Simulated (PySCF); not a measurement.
C2H8BClN2, singlet, at a GFN2-xTB geometry.

Input for PySCF:
```python
from pyscf import gto, scf, dft, solvent

mol = gto.Mole()
mol.atom = '''
    B     0.33257199   -0.34139973    0.31878687
    Cl    1.50071044   -0.50470426   -0.98658436
    N     0.64481249   -1.03699458    1.49618290
    H     0.08475532   -1.04663987    2.32792060
    H     1.48106868   -1.58664278    1.57480699
    N    -0.80994247    0.44751394    0.12247328
    C    -1.10869766    1.15568696   -1.10385373
    C    -1.83741803    0.65650958    1.11764723
    H    -2.06148206    0.81074317   -1.51814308
    H    -1.18521754    2.23068343   -0.91163699
    H    -0.32413687    0.98377324   -1.83488610
    H    -1.92904131    1.72267210    1.34987436
    H    -2.80446528    0.30409390    0.74395005
    H    -1.60381446    0.12147308    2.03275979
'''
mol.basis = '6-31g'
mol.verbose = 4
mol.build()

mf = dft.RKS(mol)
mf.xc = 'pbe0'
mf = mf.PCM()
mf.with_solvent.method = 'IEF-PCM'
mf.with_solvent.eps = 1.8819
mf.with_solvent.vdw_scale = 1.1
mf.kernel()
mf.analyze()
```

### Question
What number of basis functions does PBE0/6-31G, IEF-PCM(n-hexane) run with PySCF give?

### Answer
74

### Question
Give the dipole moment at the level PBE0/6-31G, IEF-PCM(n-hexane).

### Answer
3.57 D

### Question
What total energy does PBE0/6-31G, IEF-PCM(n-hexane) give?

### Answer
-18373.1806 eV

### Question
Predict the HOMO-LUMO gap from PBE0/6-31G, IEF-PCM(n-hexane).

### Answer
8.69 eV
